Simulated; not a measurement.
The numbers below are computed, except where a source is named.
All-electron atom: the einsteinium ion Es4+ in [Rn] 5f9 (the NIST ground configuration). Code: a radial shooting solver on a logarithmic mesh with Libxc functionals. Model: scalar-relativistic Kohn-Sham, BLYP, spin-polarised, spherical densities, finite nucleus; open shells are filled with parallel spins first (spin-orbit coupling, left out, can overturn this in heavy ions); Fermi nuclear charge, rms radius 5.85 fm (estimated from 0.836 A^(1/3) + 0.57 fm).

Unscreened Slater integrals over Kohn-Sham orbitals (eV). They are taken over the spin-up orbitals.

| integral | value |
|---|---|
| F0(5f,5f) | 23.614 |
| F2(5f,5f) | 11.847 |
| F4(5f,5f) | 7.7775 |
| F6(5f,5f) | 5.7259 |
| F0(5f,6p) | 18.323 |
| F2(5f,6p) | 7.9939 |
| G2(5f,6p) | 4.9053 |
| G4(5f,6p) | 3.6967 |
| F0(5f,6s) | 21.092 |
| G3(5f,6s) | 6.4033 |
| F0(6p,6p) | 16.071 |
| F2(6p,6p) | 8.8326 |
| F0(6p,6s) | 17.518 |
| G1(6p,6s) | 10.818 |
| F0(6s,6s) | 19.677 |

Derived for the open shells (J is the average intra-shell exchange parameter used in DFT+U). 5f: F4/F2 = 0.656, F6/F2 = 0.483, J = (286 F2 + 195 F4 + 250 F6)/6435 = 0.9847 eV.

The calculation behind this took 0.45 s of wall time on one thread (processor not recorded).
